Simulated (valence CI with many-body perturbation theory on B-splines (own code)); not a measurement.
Og LXXXVII: key properties

Computed by configuration interaction combined with many-body perturbation theory (CI+MBPT): four valence electrons over a frozen Dirac-Fock core [Ar] 3d10, a basis of 9 s, 9 p, 8 d, 6 f, 3 g, 1 h functions for each j, with the one-electron correlation potential Σ1 (screened to all orders), the two-electron term Σ2, the three-electron term Σ3, Breit, model QED; selected single and double excitations, second order for the rest, scaled by the run's own slope (own B-spline code, finite nucleus).

The last digits are not significant, and no measured levels were compared; by estimate large intervals hold to a few tenths of a per cent, small ones and those within an open d or f shell to about a per cent. The start configuration was taken from a lighter ion of the sequence.

Levels are named by their leading jj configuration (3d3/2^4 stands for four electrons in 3d with j = 3/2), which in mixed levels can hold well under half, so a name can repeat and another be missing.

Rates and lifetimes use the calculated energies. Strong lines usually hold to 10 to 20 %, long lifetimes can be off by a factor of two.

(1) What is the ground level?

(2) Name the longest-lived excited levels whose lifetime is computed, and their main decay.

(3) What are the static dipole polarisabilities of the lowest levels?

(4) What is the ionisation energy?

(5) Where does the other parity begin?

(6) How well does LS coupling describe the low levels?

Answers

(1) (4s^2 4p1/2^2) J=0, composition 67 % 4s2.4p2 3P + 33 % 4s2.4p2 1S.

(2) (4s^2 4p1/2 4p3/2) J=2 at 96.82 Ry lives 226 ps, mostly by E2 to (4s^2 4p1/2^2) J=0.

(3) (4s^2 4p1/2^2) J=0 0.00128 bohr³, of which the core gives 0.000214.

(4) 9008.1 eV.

(5) At (4s 4p1/2^2 4p3/2) J=2, 112.65 Ry.

(6) Among the lowest 20 levels the leading LS term, summed over configurations, holds 51 % on average. For single configurations the figures are 50 % in LS and 99 % in jj coupling. Terms mix most in the J = 2 level at 154.69 Ry, where the leading one holds 26 %.

The calculation behind this took 47 s (wall time) on one thread of Arm Neoverse V1. The host was shared with other jobs.
